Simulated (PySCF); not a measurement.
ammonia borane (BH6N), SMILES [BH3-][NH3+]. Atoms are numbered in the order given.

```xyz
8

B      0.0000     0.0000    -0.9246
N      0.0000     0.0000     0.7243
H      0.0000    -1.1752    -1.2431
H      1.0178     0.5876    -1.2431
H     -1.0178     0.5876    -1.2431
H     -0.8270    -0.4774     1.0940
H      0.0000     0.9549     1.0940
H      0.8270    -0.4774     1.0940
```
Charge 0, spin multiplicity 1.

Geometry: PBE-D3(BJ)/def2-TZVP.

All values below come from M06-2X/def2-TZVPD in PySCF.

Mulliken values depend strongly on the basis, most of all with diffuse functions as here. Atomic charges (e):

| atom | meta-Löwdin | Mulliken | IAO |
|---|---|---|---|
| B1 | -0.39 | -0.29 | … |
| N2 | -0.30 | -0.64 | … |
| H3 | -0.03 | -0.05 | … |
| H4 | -0.03 | -0.05 | … |
| H5 | -0.03 | -0.05 | … |
| H6 | 0.26 | 0.36 | … |
| H7 | 0.26 | 0.36 | … |
| H8 | 0.26 | 0.36 | … |

**Question.** Complete the blanks. (Estimate from the structure and the level; the computed values follow.)

**Answer.** 
- B1, IAO: -0.36
- N2, IAO: -0.43
- H3, IAO: -0.03
- H4, IAO: -0.03
- H5, IAO: -0.03
- H6, IAO: 0.30
- H7, IAO: 0.30
- H8, IAO: 0.30
